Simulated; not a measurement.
Reactions of `NC[SiH2]S`.

Program: an electronic-structure code. Geometries: PBE0-D4/def2-TZVP. ΔE: electronic, gas phase. CCSD(T)/CBS is the MP2 limit (def2-TZVPP, def2-QZVPP) plus CCSD(T) − MP2 in def2-TZVPP, frozen cores. This one scheme is used for every species. DFT in def2-TZVPP. Elements past krypton have def2 core potentials. For Se, Sn outer-core shells are correlated without core-valence functions, which leaves a few kJ/mol of doubt a bond. Scalar relativity is left out up to krypton. Each species was taken in one conformer, which may not be the lowest. Close contacts that the SMILES don't draw, and that count in the energies: Zn···N 2.48 Å in `NC[CH2][ZnH]`.

```tsv
reaction	PBE0-D4 (eV)	ωB97X-V (eV)	CCSD(T)/CBS(def2) (eV)
`NC[SiH2]S` + `C[O][AlH2]` → `C[O][AlH][SiH2]S` + CH₃NH₂	-0.27	-0.16	-0.17
`NC[SiH2]S` + `[CH3][ZnH]` → `NC[CH2][ZnH]` + `[SiH3]S`	0.26	0.24	0.25
`NC[SiH2]S` + `O[SiH2][CH2][SnH3]` → `O[SiH2]C[SiH2]S` + `N[CH2][SnH3]`	0.04	0.05	0.06
`NC[SiH2]S` + H₂Se → `S[SiH2]C[SeH]` + NH₃	-0.43	-0.39	-0.49
`NC[SiH2]S` + HCl → `S[SiH2]CCl` + NH₃	-0.21	-0.20	-0.24
`NC[SiH2]S` + `CBO` → `CBOCN` + `[SiH3]S`	0.57	0.52	0.58
`NC[SiH2]S` + `OCS` → `OCS[SiH2]S` + CH₃NH₂	-0.93	-0.84	-0.88
`NC[SiH2]S` + ethane → `CC[SiH2]S` + CH₃NH₂	-0.03	-0.03	-0.04
`NC[SiH2]S` + NH₃ → `NC[SiH2]N` + H₂S	0.17	0.10	0.12
```

Largest T1 diagnostic: 0.014, for `[CH3][ZnH]`.

Wall-clock times of runs on species here (2 to 13 atoms): PBE0-D4/def2-TZVPP single point (23 runs), 0.2 to 5.5 s each; CCSD(T)/def2-TZVPP single point (21 runs), 0.25 s to 5.5 min each. They ran on 2 to 4 threads of various AMD EPYC, Arm Neoverse and Intel Xeon processors (where recorded). Some hosts were shared, and the program was a development build.
